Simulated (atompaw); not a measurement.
protactinium: PAW (atompaw) pseudisation with PBE, scalar-relativistic reference atom.

protactinium, PAW, made with atompaw 4.2.0.5 (PBE, scalar-relativistic). Core [Xe] 4f14 5d10, reference 5f2 6s2 6p6 6d1 7s2 7p0. Waves: 6s (bound); 7s (bound); 6p (bound); 7p (bound, empty); 6d (bound); 6d channel at 1.15 Ry; 5f (bound); 5f channel at 0.85 Ry. Local part: bessel scheme, radius 2.85 bohr. Core correction: smooth core density matched at 1.95 bohr. Augmentation charge: sinc compensation charge, radius 2.60 bohr; PAW radius 3.00 bohr; waves and projectors: bloechl.

All-electron outer shells of the reference configuration (PBE, scalar-relativistic, ld1.x):

| shell | level (eV) | outermost node (bohr) | outermost maximum (bohr) |
| --- | --- | --- | --- |
| 5p | -196.92 | 0.41 | 0.71 |
| 5d | -93.11 | 0.43 | 0.82 |
| 6s | -45.67 | 0.80 | 1.39 |
| 6p | -22.40 | 0.91 | 1.65 |
| 7s | -4.16 | 1.79 | 3.54 |
| 6d | -2.37 | 1.10 | 2.46 |
| 5f | -2.35 | 0.45 | 1.11 |
| 7p | -1.16 | 2.27 | 5.02 |

**Question.** Does the generator finish with these settings?

**Answer.** Yes, a potential is produced.

**Question.** Estimate the cutoffs (Ry, on a coarse ladder) from which the occupation-weighted sum of valence levels, in a spherical-Bessel basis at the reference potential, stays within 10 and 1 mRy of its value at 400 Ry.

**Answer.** 25 Ry and 35 Ry.

**Question.** Does the potential have ghost states?

**Answer.** No extra level below or beside the all-electron valence levels (s, p, d, f tested).

**Question.** Is the overlap operator S = 1 + Σ q|β⟩⟨β| positive definite (Bessel basis up to 400 Ry)?

**Answer.** Yes: its lowest eigenvalue is 0.36 (s channel).

**Question.** Which valence shell sets the plane-wave cutoff?

**Answer.** 5f: its level needs 30 Ry to come within 1 mRy, against 18 Ry for 6p.

Time and hardware: the atompaw run behind this took 25 s of wall time on one thread (processor not recorded).
